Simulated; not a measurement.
Nudged elastic band run: Cl$_{2}$H$_{2}$OSn

The input (input.yaml):

```yaml
crystal:
  periodic: [false, false, false]
  atoms:
    - { symbol: Sn, position_ang: [0.424977, -0.025429, 0.036889] }
    - { symbol: O, position_ang: [0.735609, -0.110779, 2.000423] }
    - { symbol: H, position_ang: [-0.116001, -0.143229, 2.480281] }
    - { symbol: H, position_ang: [1.956511, 0.028331, -0.731577] }
    - { symbol: Cl, position_ang: [-0.894495, 1.870311, -0.455257] }
    - { symbol: Cl, position_ang: [-0.8481, -1.900605, -0.62646] }
basis:
  gaussian: { orbitals: def2-SVP }
hamiltonian:
  xc: pbe
  dispersion: d4
neb:
  order_check: false
  images: 5
  f_tol: 0.05
  max_iterations: 60
  final_atoms:
    - { symbol: Sn, position_ang: [0.6135727, 0.53894642, -0.94256795] }
    - { symbol: O, position_ang: [1.08381911, -0.1125041, 1.32965123] }
    - { symbol: H, position_ang: [0.31739752, 0.40754096, 1.68178386] }
    - { symbol: H, position_ang: [0.70213874, -1.01665543, 1.19258331] }
    - { symbol: Cl, position_ang: [-1.19189861, 1.6710885, 0.30996311] }
    - { symbol: Cl, position_ang: [-0.26652846, -1.76981636, -0.86711455] }
  initial_path:
    images:
      - { positions_ang: [[0.424977, -0.025429, 0.036889], [0.735609, -0.110779, 2.000423], [-0.116001, -0.143229, 2.480281], [1.956511, 0.028331, -0.731577], [-0.894495, 1.870311, -0.455257], [-0.8481, -1.900605, -0.62646]] }
      - { positions_ang: [[0.28267674, -0.01596075, 0.02499947], [0.91942522, -0.0770889, 1.91172873], [0.04875903, -0.19235875, 2.34490528], [1.92980566, 0.01739608, -0.32546451], [-0.97486456, 1.90579975, -0.56532155], [-0.94730108, -1.91918742, -0.68654842]] }
      - { positions_ang: [[0.14037647, -0.00649251, 0.01310994], [1.10324143, -0.04339881, 1.82303446], [0.21351906, -0.2414885, 2.20952956], [1.90310031, 0.00646116, 0.08064798], [-1.05523412, 1.94128849, -0.67538611], [-1.04650216, -1.93776984, -0.74663684]] }
      - { positions_ang: [[-0.00192379, 0.00297574, 0.00122041], [1.28705765, -0.00970871, 1.73434019], [0.37827909, -0.29061825, 2.07415384], [1.87639497, -0.00447377, 0.48676048], [-1.13560368, 1.97677724, -0.78545066], [-1.14570324, -1.95635225, -0.80672526]] }
      - { positions_ang: [[0.2032417, 0.18163263, -0.31337571], [1.21931147, -0.04397384, 1.59944387], [0.35798524, -0.05789852, 1.94336384], [1.48497623, -0.34186765, 0.72203475], [-1.15436866, 1.874881, -0.42031274], [-0.85264498, -1.89417362, -0.82685502]] }
      - { positions_ang: [[0.4084072, 0.36028953, -0.62797183], [1.15156529, -0.07823897, 1.46454755], [0.33769138, 0.17482122, 1.81257385], [1.09355749, -0.67926154, 0.95730903], [-1.17313363, 1.77298475, -0.05517481], [-0.55958672, -1.83199499, -0.84698479]] }
      - { positions_ang: [[0.6135727, 0.53894642, -0.94256795], [1.08381911, -0.1125041, 1.32965123], [0.31739752, 0.40754096, 1.68178386], [0.70213874, -1.01665543, 1.19258331], [-1.19189861, 1.6710885, 0.30996311], [-0.26652846, -1.76981636, -0.86711455]] }
```

Command:

```bash
$ dft run input.yaml --threads 2 --pin off --max-ram 3072MiB --backend cpu --events-out ev --progress --plain --runs-dir out
```

Output, in part (warnings, iteration lines, the closing report on the highest movable image, with atoms numbered from 0):

```
NEB end point (image 0): max|allowed force component| = 1.522e-2 eV/Å (the criterion of neb.relax_end_points is 1.000e-2)
NEB end point (image 6): max|allowed force component| = 2.371e-2 eV/Å (the criterion of neb.relax_end_points is 1.000e-2)
NEB iter   1: max|band force component| = 1.359e1 eV/Å  barrier→ = 3.2929 eV  barrier← = 4.6408 eV  Δτ_max = 0.1953 Å  (203 SCF iters)
NEB iter   2: max|band force component| = 2.608e0 eV/Å  barrier→ = 2.3961 eV  barrier← = 3.7439 eV  Δτ_max = 0.1984 Å  (161 SCF iters)
NEB iter   3: max|band force component| = 1.442e0 eV/Å  barrier→ = 1.3250 eV  barrier← = 2.6729 eV  Δτ_max = 0.2000 Å  (151 SCF iters)
NEB iter   4: max|band force component| = 1.444e0 eV/Å  barrier→ = 1.1719 eV  barrier← = 2.5197 eV  Δτ_max = 0.1010 Å  (150 SCF iters)
NEB iter   5: max|band force component| = 1.491e0 eV/Å  barrier→ = 1.1832 eV  barrier← = 2.5310 eV  Δτ_max = 0.0503 Å  (142 SCF iters)
NEB iter   6: max|band force component| = 9.413e-1 eV/Å  barrier→ = 1.1726 eV  barrier← = 2.5204 eV  Δτ_max = 0.0503 Å  (134 SCF iters)
NEB iter   7: max|band force component| = 1.253e0 eV/Å  barrier→ = 1.1706 eV  barrier← = 2.5185 eV  CI = image 2  Δτ_max = 0.0999 Å  (134 SCF iters)
NEB iter   8: max|band force component| = 1.157e0 eV/Å  barrier→ = 1.2613 eV  barrier← = 2.6091 eV  CI = image 2  Δτ_max = 0.1989 Å  (137 SCF iters)
NEB iter   9: max|band force component| = 2.580e0 eV/Å  barrier→ = 1.5005 eV  barrier← = 2.8483 eV  CI = image 2  Δτ_max = 0.1001 Å  (143 SCF iters)
NEB iter  10: max|band force component| = 5.285e-1 eV/Å  barrier→ = 1.4634 eV  barrier← = 2.8112 eV  CI = image 2  Δτ_max = 0.1995 Å  (133 SCF iters)
NEB iter  11: max|band force component| = 3.588e-1 eV/Å  barrier→ = 1.4489 eV  barrier← = 2.7967 eV  CI = image 2  Δτ_max = 0.0638 Å  (136 SCF iters)
NEB iter  12: max|band force component| = 1.476e-1 eV/Å  barrier→ = 1.4487 eV  barrier← = 2.7966 eV  CI = image 2  Δτ_max = 0.0216 Å  (128 SCF iters)
NEB iter  13: max|band force component| = 2.046e-1 eV/Å  barrier→ = 1.4480 eV  barrier← = 2.7959 eV  CI = image 2  Δτ_max = 0.0108 Å  (126 SCF iters)
NEB iter  14: max|band force component| = 6.522e-2 eV/Å  barrier→ = 1.4479 eV  barrier← = 2.7957 eV  CI = image 2  Δτ_max = 0.0142 Å  (124 SCF iters)
NEB iter  15: max|band force component| = 3.758e-2 eV/Å  barrier→ = 1.4477 eV  barrier← = 2.7956 eV  CI = image 2  Δτ_max = 0.0000 Å  (262 SCF iters)
Total energy: -32935.47069127 eV, -1210.3562234402 hartree
Atom 0 at     0.262378     0.096131    -0.340340 Å, force     0.008373     0.002141     0.020053 eV/Å
Atom 1 at     0.799324     0.179512     1.722932 Å, force    -0.003759     0.005031    -0.024095 eV/Å
Atom 2 at     0.584175    -0.633462     2.231770 Å, force    -0.001502    -0.006186     0.006037 eV/Å
Atom 3 at     1.862630    -0.068493     0.420735 Å, force    -0.006539    -0.001628    -0.003083 eV/Å
Atom 4 at    -1.127565     1.976512    -0.778749 Å, force     0.000520    -0.003048     0.000470 eV/Å
Atom 5 at    -1.122441    -1.831600    -0.552049 Å, force     0.002907     0.003689     0.000618 eV/Å
Dipole moment:     0.421325    -0.241221     0.042239 e Å
```

It converged. Neighbouring images differ by up to 2.4 eV, so the band resolves the path poorly. A vibrational analysis at the climbing image gives one clearly imaginary mode, 1009i cm⁻¹: a first-order saddle point. The orbitals stay closed-shell, which can raise the energy where a bond breaks towards radicals; this wasn't checked here.

Final band (atoms are numbered from 1 in the order of the input):

| image | path coordinate (Å) | energy (kJ/mol) | Sn1–H4 (Å) | O2–H4 (Å) |
| --- | --- | --- | --- | --- |
| 0 | 0.00 | 0.0 | 1.71 | 3.00 |
| 1 | 1.03 | 18.7 | 1.71 | 2.80 |
| 2 | 2.05 | 139.7 | 1.78 | 1.70 |
| 3 | 3.04 | -88.0 | 2.56 | 0.98 |
| 4 | 4.03 | -112.1 | 2.98 | 0.98 |
| 5 | 5.01 | -114.7 | 2.86 | 0.98 |
| 6 | 6.00 | -130.0 | 2.64 | 0.99 |

Run time: 84 s on 2 threads of Arm Neoverse V2 (shared host), peak memory 0.13 GiB.
